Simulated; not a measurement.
Reactions of C2H7BSSi (`[SiH3]CBC=S`).

Program: an electronic-structure code. Geometries: PBE0-D4/def2-TZVP. ΔE: electronic, gas phase. CCSD(T)/CBS is the MP2 limit (def2-TZVPP, def2-QZVPP) plus CCSD(T) − MP2 in def2-TZVPP, frozen cores. This one scheme is used for every species. Functionals use def2-TZVPP. Each species was taken in one conformer, which may not be the lowest. Close contacts that the SMILES don't draw, and that count in the energies: S···B 2.17 Å in `BC=S`.

```tsv
reaction	HF/CBS(def2) (kcal/mol)	ωB97X-V (kcal/mol)	B2PLYP (kcal/mol)
`[SiH3]CBC=S` → `CBC=S` + `[SiH2]`	54.6	61.6	57.3
`[SiH3]CBC=S` + H₂ → `BC=S` + `C[SiH3]`	-4.4	-1.8	-3.0
`[SiH3]CBC=S` + `OCS` → `S=COCS` + `BC[SiH3]`	2.9	4.0	4.3
`[SiH3]CBC=S` + H₂S → `[SiH3]CBS` + `C=S`	-18.7	-17.0	-17.1
`[SiH3]CBC=S` + `C=C([SiH3])NC` → `CNBC=S` + `C=C([SiH3])C[SiH3]`	-32.5	-29.0	-29.6
`[SiH3]CBC=S` → `S[SiH2]C1BC1`	-7.5	-9.7	-4.4
`[SiH3]CBC=S` + `CCO` → `CCO[SiH3]` + `CBC=S`	-22.5	-18.2	-19.9
`[SiH3]CBC=S` + `CCC` → `CCBC[SiH3]` + `CC=S`	-3.6	-1.4	-0.7
`[SiH3]CBC=S` + `BB(C)O` → `OBC=S` + `BB(C)C[SiH3]`	-4.0	-1.8	-1.5
`[SiH3]CBC=S` + `C=NC` → `C=NBC[SiH3]` + `CC=S`	-30.5	-29.2	-30.4
```

(1) Give the CCSD(T)/CBS values in the same order. (Estimate.)

Largest T1 diagnostic: 0.021, for `BC=S`.

Answers

(1) Computed: 59.5, -0.7, 7.3, -16.7, -30.3, -5.3, -18.0, -0.2, -1.7, -28.4 kcal/mol.

Wall times of runs on species here (2 to 16 atoms): PBE0-D4/def2-TZVPP single point (26 runs), 0.05 to 5.5 s each; PBE0-D4/def2-TZVP vibrational analysis (21 runs), 0.15 s to 5.3 min each. They ran on 2 to 4 threads of various AMD EPYC, Arm Neoverse and Intel Xeon processors (where recorded). Some hosts were shared with other jobs. The program was a development build.
